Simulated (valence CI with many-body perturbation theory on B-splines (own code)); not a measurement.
# Lr⁸⁰⁺: calculated level list

Calculated by relativistic CI+MBPT: five valence electrons over a frozen Dirac-Fock core [Ar], a basis of 7 s, 7 p, 8 d, 6 f, 4 g, 1 h functions for each j, with the one-electron correlation potential Σ1 (screened to all orders), the two-electron term Σ2, the three-electron term Σ3, Breit, model QED; selected single and double excitations, second order for the rest, scaled by the run's own slope (own B-spline code, finite nucleus).

The last digits are not significant, and no measured levels were compared; by estimate large intervals hold to a few tenths of a per cent, small ones and those within an open d or f shell to about a per cent. Excitations out of the core, of the other parity, are not computed and may begin above about 394 eV (a cautious bound); beyond it only levels of the ground parity were kept, without lifetimes. Only levels of the ground parity were solved; by the run's estimate the other parity begins above the list, which can be wrong where configurations are misplaced.

Levels 1 to 27 of 27, with energies above the lowest level, (3d3/2^4 3d5/2) J=5/2. "Leading %" is the weight of the configuration and term that name the level; weights of strongly mixed levels are sums over their largest components and can fall short. In the jj column 3d3/2^4 stands for four electrons in 3d with j = 3/2.

| No. | Configuration | Term | J | E (eV) | Leading % | Leading jj | g | Second component |
| --- | --- | --- | --- | --- | --- | --- | --- | --- |
| 1 | 3d5 | 2D | 5/2 | 0.00 | 29 | 3d3/2^4 3d5/2 (100 %) | 1.198 | 21 % 3d5 2F |
| 2 | 3d5 | 6S | 5/2 | 318.54 | 27 | 3d3/2^3 3d5/2^2 (100 %) | 1.291 | 26 % 3d5 4P |
| 3 | 3d5 | 2H | 11/2 | 332.76 | 48 | 3d3/2^3 3d5/2^2 (100 %) | 1.071 | 26 % 3d5 4G |
| 4 | 3d5 | 4G | 7/2 | 333.60 | 29 | 3d3/2^3 3d5/2^2 (100 %) | 1.149 | 28 % 3d5 2F |
| 5 | 3d5 | 4D | 3/2 | 338.62 | 36 | 3d3/2^3 3d5/2^2 (100 %) | 1.081 | 25 % 3d5 4P |
| 6 | 3d5 | 2G | 9/2 | 343.92 | 39 | 3d3/2^3 3d5/2^2 (100 %) | 1.110 | 23 % 3d5 4F |
| 7 | 3d5 | 2D | 5/2 | 351.64 | 44 | 3d3/2^3 3d5/2^2 (100 %) | 1.105 | 22 % 3d5 2F |
| 8 | 3d5 | 2F | 7/2 | 357.48 | 38 | 3d3/2^3 3d5/2^2 (100 %) | 1.042 | 38 % 3d5 2G |
| 9 | 3d5 | 2S | 1/2 | 361.96 | 38 | 3d3/2^3 3d5/2^2 (99 %) | 1.658 | 29 % 3d5 4P |
| 10 | 3d5 | 2D | 3/2 | 390.07 | 69 | 3d3/2^3 3d5/2^2 (99 %) | 0.803 | 14 % 3d5 4F |
| 11 | 3d5 | 6S | 5/2 | 651.01 | 41 | 3d3/2^2 3d5/2^3 (99 %) | 1.329 | 26 % 3d5 4G |
| 12 | 3d5 | 4G | 11/2 | 661.64 | 52 | 3d3/2^2 3d5/2^3 (100 %) | 1.079 | 48 % 3d5 2I |
| 13 | 3d5 | 4D | 7/2 | 663.94 | 52 | 3d3/2^2 3d5/2^3 (100 %) | 1.195 | 43 % 3d5 4G |
| 14 | 3d5 | 4G | 9/2 | 665.74 | 66 | 3d3/2^2 3d5/2^3 (100 %) | 1.127 | 34 % 3d5 2G |
| 15 | 3d5 | 2I | 13/2 | 666.89 | 100 | 3d3/2^2 3d5/2^3 (100 %) | 1.052 |  |
| 16 | 3d5 | 4D | 1/2 | 677.59 | 80 | 3d3/2^2 3d5/2^3 (100 %) | 0.378 | 20 % 3d5 2S |
| 17 | 3d5 | 2F | 5/2 | 678.75 | 43 | 3d3/2^2 3d5/2^3 (100 %) | 1.010 | 34 % 3d5 4D |
| 18 | 3d5 | 4P | 3/2 | 678.83 | 54 | 3d3/2^2 3d5/2^3 (100 %) | 1.139 | 36 % 3d5 4F |
| 19 | 3d5 | 2H | 9/2 | 685.58 | 54 | 3d3/2^2 3d5/2^3 (100 %) | 1.079 | 46 % 3d5 4F |
| 20 | 3d5 | 2G | 7/2 | 688.88 | 61 | 3d3/2^2 3d5/2^3 (100 %) | 0.964 | 36 % 3d5 2F |
| 21 | 3d5 | 2D | 3/2 | 693.07 | 81 | 3d3/2^2 3d5/2^3 (99 %) | 0.852 | 19 % 3d5 4D |
| 22 | 3d5 | 4F | 5/2 | 695.11 | 66 | 3d3/2^2 3d5/2^3 (100 %) | 1.037 | 27 % 3d5 2D |
| 23 | 3d5 | 2G | 7/2 | 703.38 | 50 | 3d3/2^2 3d5/2^3 (100 %) | 1.010 | 30 % 3d5 2F |
| 24 | 3d5 | 4P | 1/2 | 705.09 | 52 | 3d3/2^2 3d5/2^3 (98 %) | 1.716 | 46 % 3d5 2P |
| 25 | 3d5 | 2G | 9/2 | 717.05 | 82 | 3d3/2^2 3d5/2^3 (100 %) | 1.093 | 10 % 3d5 4F |
| 26 | 3d5 | 2P | 3/2 | 742.52 | 74 | 3d3/2^2 3d5/2^3 (100 %) | 1.161 | 23 % 3d5 2D |
| 27 | 3d5 | 2D | 5/2 | 750.14 | 84 | 3d3/2^2 3d5/2^3 (100 %) | 1.160 | 9 % 3d5 2F |

The ionisation energy to 3d4 3P_0 of the next ion comes out as 10919 eV (NIST: 10920 ± 150 eV (theoretical)). All 27 levels together are meant to be complete up to 393.76 eV.

The calculation behind this took 38 s on one thread of Intel Xeon at 2.3 GHz. The host was shared with other jobs, which can slow a run.
